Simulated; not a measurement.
Spin polarisation of the 6p5 shell in Ra3+. Start: [Hg] 6p(up 2.5, down 2.5); electrons of 6p are moved from spin down to spin up, other shells keep equal spins. Calculated with a radial shooting solver on a logarithmic mesh with Libxc functionals: scalar-relativistic Kohn-Sham, BLYP, spin-polarised, spherical densities, point nucleus.

moment (Bohr magnetons)  E - E(0) (eV)  e(6p up) (eV)  e(6p down) (eV)  6s down minus up (eV)  5d down minus up (eV)
0                                0.000        -38.848          -38.848                  0.000                 0.000
0.25                            -0.011        -38.935          -38.758                  0.160                  0.038
0.5                             -0.044        -39.020          -38.666                  0.320                  0.076
0.75                            -0.099        -39.102          -38.571                  0.479                  0.114
1                               -0.177        -39.181          -38.475                  0.638                  0.152

At moment 1 the spin-polarisation energy is -0.177 eV and the 6p exchange splitting 0.705 eV, that is 0.705 eV per Bohr magneton; E = -I m^2/4 would give I = 0.707 eV.

Cost: 5 timed runs behind this took 0.32 to 0.33 s of wall time each (median 0.32 s), on one thread (processor not recorded).
